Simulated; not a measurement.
Ionisation ladder of fermium, from Fm LXXXIX to Fm C. Each ion is in the ground configuration listed by NIST, and IE = E(next ion) - E(this ion), with E = 0 for the bare nucleus. All-electron calculation, scalar-relativistic Kohn-Sham, r2SCAN, spin-polarised, spherical densities, finite nucleus; open shells are filled with parallel spins first (spin-orbit coupling, left out, can overturn this in heavy ions); meta-GGA in the generalised Kohn-Sham scheme; Fermi nuclear charge, rms radius 5.89 fm (estimated from 0.836 A^(1/3) + 0.57 fm). Program: a radial shooting solver on a logarithmic mesh with Libxc functionals.

species    configuration  E (hartree)  IE, Delta-SCF (eV)  IE, NIST (eV)    kind  error (eV)
Fm LXXXIX       [Ne] 3s2  -23132.6300             14888.5          14800  theory       +88.5
Fm XC           [Ne] 3s1  -22585.4871             15090.7          15000  theory       +90.7
Fm XCI              [Ne]  -22030.9141               31845          30300  theory     +1544.8
Fm XCII     [He] 2s2 2p5  -20860.6397               32309          30800  theory     +1509.2
Fm XCIII    [He] 2s2 2p4  -19673.2984               32760          31300  theory     +1460.1
Fm XCIV     [He] 2s2 2p3  -18469.3851               33425          31800  theory     +1624.8
Fm XCV      [He] 2s2 2p2  -17241.0450               33900          38400  theory     -4499.9
Fm XCVI     [He] 2s2 2p1  -15995.2409               34361          39100  theory     -4738.5
Fm XCVII        [He] 2s2  -14732.4793               40086          40000  theory       +85.9
Fm XCVIII       [He] 2s1  -13259.3500               40604          40482  theory      +122.2
Fm XCIX             [He]  -11767.1664              158996         158171  theory      +825.3
Fm C                 1s1   -5924.1593              161205         160808  theory      +396.6

Reference values: NIST Atomic Spectra Database (exp. = measured, semi-emp. = semi-empirical, theory = theoretical value adopted there). Errors are taken from the NIST values before rounding. The ionisation energy per charge of the ion left behind rises most, in proportion, at Fm XCIX ([He]), from 414.33 to 1606.0 eV. Open shells are spherical and high-spin; term and fine-structure splittings are not resolved. Spin-orbit splitting is averaged out at the scalar-relativistic level.

Time and hardware: 12 timed runs behind this took 0.03 to 0.08 s of wall time each (median 0.07 s), on one thread (processor not recorded).
